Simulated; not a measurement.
Results of a calculation; reference values are marked as such.
All-electron atom: the thorium ion Th3+ in [Hg] 5f1 6p5 7p1 (not the ground configuration).

Code: a radial shooting solver on a logarithmic mesh with Libxc functionals. Model: Dirac Kohn-Sham, LDA (Slater exchange, Perdew-Wang correlation), spin-unpolarised, spherical densities, finite nucleus; open shells fill j = l - 1/2 first; Fermi nuclear charge, rms radius 5.7848 fm.

Energy parts (eV):
| part | energy |
|---|---|
| total | -721277.21 |
| kinetic | 871927.18 |
| electron-nucleus | -1849213.70 |
| Hartree | 268121.31 |
| exchange-correlation | -12112.01 |

Orbitals (lengths in bohr, moments of r in powers of bohr; r(max) is where P^2 peaks):
| orbital | occ. | eigenvalue (eV) | <r^4> | r(max) | <1/r> | small-component weight |
|---|---|---|---|---|---|---|
| 1s1/2 | 2 | -109606.5 | 2.209e-07 | 0.008460 | 117.7 | 1.21e-01 |
| 2s1/2 | 2 | -20325.27 | 0.00003031 | 0.05024 | 29.63 | 2.83e-02 |
| 2p1/2 | 2 | -19609.93 | 0.00001740 | 0.03602 | 29.62 | 2.85e-02 |
| 2p3/2 | 4 | -16180.86 | 0.00003173 | 0.04470 | 22.21 | 2.43e-02 |
| 3s1/2 | 2 | -5109.850 | 0.001080 | 0.1417 | 10.81 | 9.70e-03 |
| 3p1/2 | 2 | -4779.801 | 0.0009178 | 0.1312 | 10.73 | 9.67e-03 |
| 3p3/2 | 4 | -3994.589 | 0.001423 | 0.1485 | 8.771 | 8.43e-03 |
| 3d3/2 | 4 | -3458.490 | 0.0009061 | 0.1143 | 8.677 | 8.33e-03 |
| 3d5/2 | 6 | -3297.177 | 0.001029 | 0.1190 | 8.273 | 8.01e-03 |
| 4s1/2 | 2 | -1300.498 | 0.02225 | 0.3157 | 4.630 | 3.49e-03 |
| 4p1/2 | 2 | -1152.054 | 0.02275 | 0.3117 | 4.525 | 3.39e-03 |
| 4p3/2 | 4 | -949.4317 | 0.03409 | 0.3457 | 3.848 | 2.91e-03 |
| 4d3/2 | 4 | -709.2222 | 0.03635 | 0.3338 | 3.667 | 2.71e-03 |
| 4d5/2 | 6 | -671.7222 | 0.04071 | 0.3437 | 3.525 | 2.59e-03 |
| 4f5/2 | 6 | -356.2730 | 0.04572 | 0.2938 | 3.248 | 2.25e-03 |
| 4f7/2 | 8 | -346.7120 | 0.04835 | 0.2982 | 3.195 | 2.20e-03 |
| 5s1/2 | 2 | -304.3703 | 0.4183 | 0.6607 | 2.039 | 1.10e-03 |
| 5p1/2 | 2 | -247.5882 | 0.5099 | 0.6813 | 1.927 | 1.00e-03 |
| 5p3/2 | 4 | -200.9079 | 0.7737 | 0.7539 | 1.678 | 8.43e-04 |
| 5d3/2 | 4 | -117.5374 | 1.380 | 0.8224 | 1.451 | 6.55e-04 |
| 5d5/2 | 6 | -110.7038 | 1.564 | 0.8469 | 1.398 | 6.20e-04 |
| 6s1/2 | 2 | -69.4375 | 9.680 | 1.415 | 0.8666 | 2.70e-04 |
| 6p1/2 | 2 | -52.8989 | 15.02 | 1.543 | 0.7738 | 2.20e-04 |
| 6p3/2 | 3 | -44.7245 | 23.40 | 1.724 | 0.6795 | 1.78e-04 |
| 5f5/2 | 1 | -27.4163 | 14.39 | 1.147 | 0.8724 | 2.60e-04 |
| 5f7/2 | 0 | -26.7364 | 15.64 | 1.169 | 0.8538 | 2.50e-04 |
| 7p1/2 | 1 | -18.8154 | 339.0 | 3.551 | 0.3401 | 5.37e-05 |
| 7p3/2 | 0 | -17.0549 | 469.8 | 3.902 | 0.3114 | 4.71e-05 |

The highest occupied level is 7p1/2 at -18.815 eV. The configuration is held as typed, so some empty levels lie below it. Summed over all electrons, <r^2> = 62.75 bohr^2, which gives a Langevin (diamagnetic) susceptibility term of -49.7 x 10^-6 cm^3/mol. The density falls to 0.001 e/bohr^3 at r = 4.57 bohr. The electron density at the nucleus is 5.194e+06 e/bohr^3.

Time and hardware: the calculation behind this took 0.26 s of wall time on one thread (processor not recorded).
